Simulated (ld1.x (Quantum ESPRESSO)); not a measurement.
# Building the TM potential for cobalt (Co) (PBE, scalar-relativistic).

Co (Z = 27), norm-conserving Troullier–Martins (Kleinman–Bylander form), made with ld1.x (Quantum ESPRESSO) 7.5 (PBE, scalar-relativistic). Core [Ar], reference 3d7 4s1.5 4p0 (charge +0.5). Waves: 4s (bound): rc 2.10 bohr; 4p (bound, empty): rc 2.50 bohr; 3d (bound): rc 0.90 bohr; 4f channel at -0.05 Ry: rc 2.05 bohr. Local part: all-electron potential smoothed inside 0.70 bohr (lloc = -1). Core correction: a·sin(br)/r model core, default radius (core density twice the valence density).

All-electron outer shells of the reference configuration (PBE, scalar-relativistic, ld1.x):

```tsv
shell	level (eV)	outermost node (bohr)	outermost maximum (bohr)
3p	-69.85	0.28	0.68
3d	-12.39	–	0.66
4s	-8.99	0.96	2.26
4p	-4.21	1.05	2.94
```

Results:

```
Cutoffs needed      : 230 Ry and over 300 Ry (the cutoffs (Ry, on a coarse ladder) from which the occupation-weighted sum of valence levels, in a spherical-Bessel basis at the reference potential, stays within 10 and 1 mRy of its value at 400 Ry)
Ghost test          : ghost states, extra bound levels that the all-electron valence spectrum of the same l lacks: s at -366.0 eV, p at -107.2 eV; a true bound ghost makes a file unfit for plane-wave use (spherical-Bessel basis up to 400 Ry, 20 bohr box)
Configuration tests : 1 of 7 tests not solved or not reliable; not counted: 3d6 4s2 4p1 (solver errors, printed error -3.0 eV)
```

Generation and tests took about 4.5 s on one core of a shared server CPU.
